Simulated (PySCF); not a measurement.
**AsAt⁺: frontier orbitals**

B2PLYP at R = 2.487 Å; basis As cc-pVDZ-PP with ECP10, At cc-pVDZ-PP with ECP60; scalar-relativistic core potentials; PySCF 2.14. State: ²Π (doublet), unpaired electrons π ↑. Only the outer orbitals are listed, counted within each symmetry, core potentials removing the inner ones.

| spin | orbital | occ. | ε (eV) | on As (%) | main shells (%) |
| --- | --- | --- | --- | --- | --- |
| α | 7σ | 1 | -30.06 | 17 | 82 At s, 14 As s |
| α | 8σ | 1 | -25.05 | 79 | 79 As s, 16 At s |
| α | 9σ | 1 | -16.36 | 48 | 50 At p, 42 As p |
| α | 5π | 1 | -15.78 | 51 | 51 As p, 48 At p |
| α | 5π | 1 | -14.94 | 32 | 67 At p, 31 As p |
| α | 6π | 1 | -13.32 | 49 | 51 At p, 48 As p |
| α | 6π | 0 | -9.52 | 68 | 68 As p, 32 At p |
| α | 10σ | 0 | -6.36 | 55 | 54 As p, 44 At p |
| α | 11σ | 0 | 2.11 | 61 | 26 As p, 23 At d, 19 As d |
| β | 7σ | 1 | -30.01 | 11 | 88 At s |
| β | 8σ | 1 | -23.61 | 82 | 82 As s, 10 At s |
| β | 9σ | 1 | -16.08 | 47 | 51 At p, 38 As p, 8 As s |
| β | 5π | 1 | -15.13 | 14 | 85 At p, 13 As p |
| β | 5π | 1 | -14.66 | 12 | 88 At p, 11 As p |
| β | 6π | 0 | -8.87 | 85 | 85 As p, 14 At p |
| β | 6π | 0 | -7.99 | 88 | 88 As p, 11 At p |
| β | 10σ | 0 | -6.08 | 59 | 57 As p, 39 At p |

Problem. Which are the highest filled and the lowest empty level, where do they sit, and how wide is the gap?

Solution. Highest filled α 6π at -13.32 eV (in %: 51 At p, 48 As p); lowest empty α 6π at -9.52 eV (in %: 68 As p, 32 At p); the gap at B2PLYP is 3.80 eV. Both belong to one degenerate shell, split only by its one-sided filling, so this is no excitation gap.

The bond order (Mayer) is 1.85, the ⟨S²⟩ is 0.801 and the charge on As (Mulliken, basis-dependent) is 0.58. The charge on As (Löwdin, basis-dependent) is 0.51 and the dipole moment (positive dipole points towards At; it is taken about the centre of mass and depends on that origin) is -3.21 D.

Correlated steps freeze 8 core orbitals. These are scalar-relativistic numbers at best; spin–orbit coupling would shift them, the dissociation energy most. B2PLYP dipoles, levels and charges come from its SCF part alone. The state is the lowest determinant that a PBE0 search found; another state may lie lower at other levels.
